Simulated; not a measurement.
The gradient vanishes at this geometry of GeCl(OH)3.

```xyz
8

Ge    -0.1718     0.0000     0.0382
Cl    -0.1286    -0.0001     2.2137
O      1.5354     0.0001    -0.4864
H      2.1179     0.0000     0.2936
O     -1.0720     1.3779    -0.6065
H     -0.6045     2.2111    -0.4232
O     -1.0719    -1.3779    -0.6065
H     -0.6045    -2.2111    -0.4232
```
Charge 0, spin multiplicity 1.

Task: A frequency calculation with PBE/def2-TZVP, restricted follows. What does it show?

Result: First-order saddle, 100i cm⁻¹. Modes (cm⁻¹): 100i, 166, 169, 202, 204, 241 (the lowest ones). The lowest imaginary mode moves mainly H8, H6. Stepping along it and relaxing lowers the energy by 0.37 kcal/mol: the bonds are kept, in a shape that is tetrahedral (that point against this one: another conformation, H–O–Ge–O torsions 47/68/92/151/166/174° against 52/123/172°), and the point group is then C1 (very flat minimum (lowest mode 6 cm⁻¹; its symmetry is not resolved)).
